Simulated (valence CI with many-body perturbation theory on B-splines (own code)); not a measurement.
# E1 line list for No95+

Computed by relativistic CI+MBPT: five valence electrons over a frozen Dirac-Fock core [He], radial functions for each j: 11 s, 11 p, 10 d, 8 f, 5 g, 2 h, with the one-electron correlation potential Σ1 (screened to all orders), the two-electron term Σ2, the three-electron term Σ3, Breit, model QED; selected single and double excitations, second order for the rest, scaled by the run's own slope (own B-spline code, finite nucleus).

No measured spectrum was set against this ion. As an estimate, large intervals hold to a few tenths of a per cent, small ones and those within an open d or f shell to about a per cent. Among the levels kept, up to 7100 cm⁻¹ of a level comes from second order outside the variational space, and about a tenth of that is noise between levels of different J, which matters for small intervals.

Lines 151 to 200 of 600 in falling wavelength, among levels below 2233.3 Ry, chosen from the strongest by gf and those to the six lowest levels. Wavelengths and rates use the calculated energies. Electric multipoles are in the length gauge, E1 and E2 with the static RPA response of the core. Weak lines are less certain than strong ones. Lines between different terms over intervals too small for the method are left out, as are lines whose strength nearly cancels. The highest levels of a list are the least certain.

Levels are named by their leading jj configuration (3d3/2^4 stands for four electrons in 3d with j = 3/2), which in mixed levels can hold well under half, so a name can repeat and another be missing. Letters in brackets count levels of one name in rising energy.

```csv
λ vac (nm),Upper,Lower,A (s⁻¹),S (a.u.) with core polarisation,S without
1.394,(2s^2 2p1/2^2 4p3/2) J=3/2,(2s^2 2p1/2^2 4s) J=1/2,1.15e+13,6.18e-02,6.18e-02
0.9090,(2s^2 2p1/2^2 6p1/2) J=1/2,(2s^2 2p1/2^2 5d3/2) J=3/2,2.63e+13,1.95e-02,1.95e-02
0.9066,(2s^2 2p1/2^2 6s) J=1/2,(2s^2 2p1/2^2 5p3/2) J=3/2,4.20e+13,3.09e-02,3.09e-02
0.8267,(2s^2 2p1/2^2 6p3/2) J=3/2,(2s^2 2p1/2^2 5d5/2) J=5/2,1.21e+13,1.35e-02,1.35e-02
0.8256,(2s^2 2p1/2^2 6d3/2) J=3/2,(2s^2 2p1/2^2 5f5/2) J=5/2,5.63e+12,6.25e-03,6.25e-03
0.8183,(2s^2 2p1/2^2 6d5/2) J=5/2,(2s^2 2p1/2^2 5f7/2) J=7/2,4.24e+12,6.88e-03,6.88e-03
0.8155,(2s^2 2p1/2^2 6f5/2) J=5/2,(2s^2 2p1/2^2 5g7/2) J=7/2,1.29e+12,2.07e-03,2.07e-03
0.8155,(2s^2 2p1/2^2 6f7/2) J=7/2,(2s^2 2p1/2^2 5g9/2) J=9/2,1.12e+12,2.40e-03,2.40e-03
0.8073,(2s^2 2p1/2^2 6h9/2) J=9/2,(2s^2 2p1/2^2 5g9/2) J=9/2,3.06e+12,7.94e-03,7.94e-03
0.8022,(2s^2 2p1/2^2 6h11/2) J=11/2,(2s^2 2p1/2^2 5g9/2) J=9/2,1.40e+14,4.27e-01,4.27e-01
0.8012,(2s^2 2p1/2^2 6g7/2) J=7/2,(2s^2 2p1/2^2 5f7/2) J=7/2,3.37e+12,6.85e-03,6.85e-03
0.7955,(2s^2 2p1/2^2 6d5/2) J=5/2,(2s^2 2p1/2^2 5f5/2) J=5/2,1.75e+11,2.61e-04,2.61e-04
0.7942,(2s^2 2p1/2^2 6h9/2) J=9/2,(2s^2 2p1/2^2 5g7/2) J=7/2,1.38e+14,3.42e-01,3.42e-01
0.7937,(2s^2 2p1/2^2 6g9/2) J=9/2,(2s^2 2p1/2^2 5f7/2) J=7/2,9.41e+13,2.32e-01,2.32e-01
0.7867,(2s^2 2p1/2^2 6f5/2) J=5/2,(2s^2 2p1/2^2 5d5/2) J=5/2,4.22e+12,6.08e-03,6.08e-03
0.7794,(2s^2 2p1/2^2 6g7/2) J=7/2,(2s^2 2p1/2^2 5f5/2) J=5/2,9.19e+13,1.72e-01,1.72e-01
0.7758,(2s^2 2p1/2^2 6p3/2) J=3/2,(2s^2 2p1/2^2 5d3/2) J=3/2,9.78e+11,9.02e-04,9.02e-04
0.7743,(2s^2 2p1/2^2 6f7/2) J=7/2,(2s^2 2p1/2^2 5d5/2) J=5/2,6.04e+13,1.11e-01,1.11e-01
0.7585,(2s^2 2p1/2^2 6d3/2) J=3/2,(2s^2 2p1/2^2 5p3/2) J=3/2,6.82e+12,5.87e-03,5.87e-03
0.7405,(2s^2 2p1/2^2 6f5/2) J=5/2,(2s^2 2p1/2^2 5d3/2) J=3/2,5.52e+13,6.64e-02,6.64e-02
0.7331,(2s^2 2p1/2^2 6d5/2) J=5/2,(2s^2 2p1/2^2 5p3/2) J=3/2,3.37e+13,3.94e-02,3.94e-02
0.6971,(2s^2 2p1/2^2 6s) J=1/2,(2s^2 2p1/2^2 5p1/2) J=1/2,1.09e+13,3.65e-03,3.65e-03
0.6764,(2s^2 2p1/2^2 6p1/2) J=1/2,(2s^2 2p1/2^2 5s) J=1/2,2.62e+13,8.01e-03,8.01e-03
0.6474,(2s^2 2p1/2^2 4d5/2) J=5/2,(2s^2 2p1/2 2p3/2 3p1/2) J=3/2 [b],2.93e+11,2.35e-04,2.35e-04
0.6168,(2s 2p1/2^2 2p3/2 3p3/2) J=3/2 [a],(2s 2p1/2^2 2p3/2 3s) J=1/2,5.13e+11,2.37e-04,2.37e-04
0.6145,(2s 2p1/2^2 2p3/2 3p3/2) J=5/2 [a],(2s 2p1/2^2 2p3/2 3s) J=3/2 [b],1.94e+12,1.33e-03,1.34e-03
0.6113,(2s^2 2p1/2 2p3/2 3d3/2) J=3/2 [a],(2s^2 2p1/2 2p3/2 3p1/2) J=3/2 [b],2.19e+12,9.86e-04,9.86e-04
0.6108,(2s 2p1/2^2 2p3/2 3p3/2) J=1/2 [a],(2s 2p1/2^2 2p3/2 3s) J=3/2 [b],4.32e+12,9.72e-04,9.72e-04
0.6072,(2s^2 2p1/2 2p3/2 3d3/2) J=1/2 [a],(2s^2 2p1/2 2p3/2 3p1/2) J=3/2 [b],8.78e+11,1.94e-04,1.94e-04
0.6061,(2s^2 2p1/2^2 6d3/2) J=3/2,(2s^2 2p1/2^2 5p1/2) J=1/2,1.39e+13,6.12e-03,6.12e-03
0.6050,(2s 2p1/2^2 2p3/2 3p3/2) J=1/2 [a],(2s 2p1/2^2 2p3/2 3s) J=1/2,3.60e+12,7.87e-04,7.87e-04
0.6015,(2s^2 2p1/2 2p3/2 3d3/2) J=5/2 [b],(2s^2 2p1/2 2p3/2 3p1/2) J=3/2 [b],1.80e+13,1.16e-02,1.16e-02
0.6009,(2s^2 2p1/2 2p3/2 3d5/2) J=5/2 [b],(2s 2p1/2^2 2p3/2 3s) J=3/2 [b],2.10e+12,1.35e-03,1.35e-03
0.6001,(2s^2 2p1/2 2p3/2 3d3/2) J=3/2 [b],(2s^2 2p1/2 2p3/2 3p1/2) J=3/2 [b],1.78e+13,7.58e-03,7.58e-03
0.5998,(2s^2 2p1/2^2 6p3/2) J=3/2,(2s^2 2p1/2^2 5s) J=1/2,5.25e+12,2.24e-03,2.24e-03
0.5952,(2s^2 2p1/2 2p3/2 3d3/2) J=1/2 [b],(2s^2 2p1/2 2p3/2 3p1/2) J=3/2 [b],2.10e+13,4.38e-03,4.38e-03
0.5885,(2s 2p1/2^2 2p3/2 3d3/2) J=5/2 [a],(2s 2p1/2^2 2p3/2 3p1/2) J=3/2 [a],1.47e+13,8.89e-03,8.89e-03
0.5878,(2s^2 2p1/2 2p3/2 3d5/2) J=1/2,(2s 2p1/2^2 2p3/2 3s) J=1/2,1.59e+12,3.19e-04,3.19e-04
0.5873,(2s 2p1/2^2 2p3/2 3d3/2) J=5/2 [a],(2s 2p1/2^2 2p3/2 3p1/2) J=5/2,1.69e+13,1.01e-02,1.01e-02
0.5867,(2s 2p1/2^2 2p3/2 3d3/2) J=3/2 [b],(2s 2p1/2^2 2p3/2 3p1/2) J=3/2 [b],1.38e+13,5.51e-03,5.51e-03
0.5864,(2s 2p1/2^2 2p3/2 3d3/2) J=3/2 [b],(2s 2p1/2^2 2p3/2 3p1/2) J=1/2,1.75e+13,6.96e-03,6.96e-03
0.5863,(2s^2 2p1/2^2 3d3/2) J=3/2,(2s^2 2p1/2^2 3p1/2) J=1/2,3.17e+13,1.26e-02,1.26e-02
0.5861,(2s^2 2p1/2 2p3/2 3d3/2) J=5/2 [a],(2s^2 2p1/2 2p3/2 3p1/2) J=5/2,7.83e+12,4.67e-03,4.67e-03
0.5859,(2s 2p1/2^2 2p3/2 3p3/2) J=3/2 [a],(2s 2p1/2^2 2p3/2 3s) J=3/2 [a],3.36e+13,1.33e-02,1.33e-02
0.5856,(2s 2p1/2^2 2p3/2 3d3/2) J=5/2 [b],(2s 2p1/2^2 2p3/2 3p1/2) J=3/2 [b],3.21e+13,1.91e-02,1.91e-02
0.5855,(2s 2p1/2^2 2p3/2 3d3/2) J=3/2 [a],(2s 2p1/2^2 2p3/2 3p1/2) J=3/2 [a],2.55e+13,1.01e-02,1.01e-02
0.5846,(2s 2p1/2^2 2p3/2 3d3/2) J=7/2,(2s 2p1/2^2 2p3/2 3p1/2) J=5/2,3.18e+13,2.51e-02,2.51e-02
0.5843,(2s 2p1/2^2 2p3/2 3d3/2) J=3/2 [a],(2s 2p1/2^2 2p3/2 3p1/2) J=5/2,6.65e+12,2.62e-03,2.62e-03
0.5839,(2s^2 2p1/2 2p3/2 3d3/2) J=5/2 [a],(2s^2 2p1/2 2p3/2 3p1/2) J=3/2 [a],2.39e+13,1.41e-02,1.41e-02
0.5836,(2s^2 2p1/2 2p3/2 3p3/2) J=1/2 [a],(2s^2 2p1/2 2p3/2 3s) J=3/2 [b],1.09e+13,2.13e-03,2.13e-03
```

Time and hardware: the run behind this took 2 min of wall time on one thread of Arm Neoverse V1. The host was shared with other jobs.
